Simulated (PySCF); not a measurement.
**AtC at M06**

Level: M06. basis At cc-pVDZ-PP with ECP60, C cc-pVDZ; scalar-relativistic core potentials; PySCF 2.14.

* state: ²Π (doublet), unpaired electrons π ↑
* bond length: 2.159 Å
* harmonic wavenumber: 575 cm⁻¹
* force constant: 2.21 mdyn/Å
* rotational constant Be: 0.3186 cm⁻¹
* anharmonicity ωexe: 2.85 cm⁻¹
* vibration–rotation constant αe: 0.00226 cm⁻¹
* well depth De to At + C: 2.66 eV
* dissociation energy D0: 2.63 eV
* bond order (Mayer): 1.61
* dipole moment (positive dipole means At(−)C(+)): -2.23 D

Spin–orbit coupling is left out, which matters for elements this heavy, above all for dissociation energies. The state was picked by a PBE0 search and need not be the measured ground state.
